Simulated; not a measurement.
Ti, 22 electrons, occupied as [Ar] 3d2 4s2 (the NIST ground configuration).

All-electron calculation, Dirac Kohn-Sham, AM05, spin-unpolarised, spherical densities, finite nucleus; open shells are shared between the two j in proportion to 2j + 1; Fermi nuclear charge, rms radius 3.5921 fm. Program: a radial shooting solver on a logarithmic mesh with Libxc functionals.

Energy parts (hartree):
| part | energy |
|---|---|
| total | -851.87991 |
| kinetic | 859.80811 |
| electron-nucleus | -2028.21835 |
| Hartree | 356.73909 |
| exchange-correlation | -40.20875 |

Orbitals (lengths in bohr, moments of r in powers of bohr; r(max) is where P^2 peaks):
orbital,occ.,eigenvalue (hartree),<r>,r(max),small-component weight
1s1/2,2,-178.4648,0.06970,0.04562,6.19e-03
2s1/2,2,-19.68039,0.3254,0.2694,1.08e-03
2p1/2,2,-16.44359,0.2884,0.2181,1.06e-03
2p3/2,4,-16.23213,0.2911,0.2203,1.05e-03
3s1/2,2,-2.29050,1.008,0.8702,2.22e-04
3p1/2,2,-1.43947,1.081,0.8978,1.91e-04
3p3/2,4,-1.41522,1.090,0.9043,1.89e-04
3d3/2,0.8,-0.15773,1.608,0.9794,9.88e-05
3d5/2,1.2,-0.15602,1.615,0.9818,9.83e-05
4s1/2,2,-0.16224,3.510,2.921,2.23e-05

The highest occupied level is 3d5/2 at -4.245 eV. For comparison, the ionisation energy in NIST's Atomic Spectra Database is 6.828 eV (measured). In exact Kohn-Sham theory the highest level is minus the ionisation energy, but local and semilocal functionals leave it too shallow, through self-interaction and a potential that decays too fast; potentials with the right tail come closer. Summed over all electrons, <r^2> = 47.12 bohr^2, which gives a Langevin (diamagnetic) susceptibility term of -37.3 x 10^-6 cm^3/mol.

Beside tabulated values, note that spin-unpolarised runs miss the spin-polarisation part of the exchange energy of open shells.

The calculation behind this took 0.09 s on one thread (processor not recorded).
